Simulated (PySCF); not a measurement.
The gradient vanishes at this geometry of [CFCl2]+ (point group C2v).

```xyz
4

C      0.0692     0.0000     0.0003
Cl    -0.7028     0.0000     1.4518
Cl    -0.7020     0.0000    -1.4517
F      1.3346     0.0000     0.0006
```
Charge +1, spin multiplicity 1.

Problem. Minimum or saddle, according to B3LYP-D3(BJ)/def2-SVP, restricted, density fitting as run in PySCF?

Solution. Minimum. Harmonic wavenumbers (cm⁻¹): 331, 449, 594, 650, 1142, 1412. Grid noise in these wavenumbers is a few cm⁻¹.
